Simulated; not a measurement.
Reactions of `[CH3][Ga]([SH])[CH2]F`.

Gas-phase electronic energies from the program, PBE0-D4/def2-TZVP geometries. CBS: MP2 limit from def2 TZ/QZ plus the TZ coupled-cluster correction, frozen cores. This one scheme is used for every species. DFT in def2-TZVPP. B3LYP here is the variant with VWN-RPA as its local correlation; programs differ in this. For Br, Ga, Se outer-core shells are correlated without core-valence functions, which leaves a few kJ/mol of doubt a bond. Scalar relativity is left out up to krypton. Each species was taken in one conformer, which may not be the lowest.

```
                                                                                       reaction  r2SCAN-D4 (kJ/mol)  B2PLYP (kJ/mol)  B3LYP-D4 (kJ/mol)
                     `[CH3][Ga]([SH])[CH2]F` + `S[SiH]1CC1` → `CS[SiH]1CC1` + `F[CH2][GaH][SH]`                  45               48                 44
          `[CH3][Ga]([SH])[CH2]F` + `C[SiH2][SiH2]Cl` → `C[SiH2][SiH](C)Cl` + `F[CH2][GaH][SH]`                 -18              -12                -15
                         `[CH3][Ga]([SH])[CH2]F` + `C=C=[Se]` → `FCC=C=[Se]` + `[CH3][GaH][SH]`                   9                9                 10
        `[CH3][Ga]([SH])[CH2]F` + `[CH3][AlH][OH]` → `[CH3][Al]([OH])[CH2]F` + `[CH3][GaH][SH]`                  -6               -5                 -5
                           `[CH3][Ga]([SH])[CH2]F` + `BCBN` → `[CH3][Ga]([NH2])[CH2]F` + `BCBS`                 101              100                103
`[CH3][Ga]([SH])[CH2]F` + `[OH][Ga]([OH])[Br]` → `[CH3][Ga]([SH])[Br]` + `[OH][Ga]([OH])[CH2]F`                 -19              -19                -21
```

Task: Give the CCSD(T)/CBS values in the same order. (Estimate.)

Result: The calculation gave: 50, -11, 11, -2, 95, -20 kJ/mol.

Largest T1 diagnostic: 0.016, for `C=C=[Se]`.

Wall-clock times of runs on species here (5 to 14 atoms): PBE0-D4/def2-TZVPP single point (17 runs), 0.9 to 9.6 s each on 2 to 4 threads, plus one NVIDIA H100 GPU for one of the runs; PBE0-D4/def2-TZVP vibrational analysis (11 runs), 27 s to 7.8 min each on 2 to 4 threads. They ran on various AMD EPYC, Arm Neoverse and Intel Xeon processors (where recorded). Some hosts and some GPUs were shared, so the times are rough. The program was a development build.
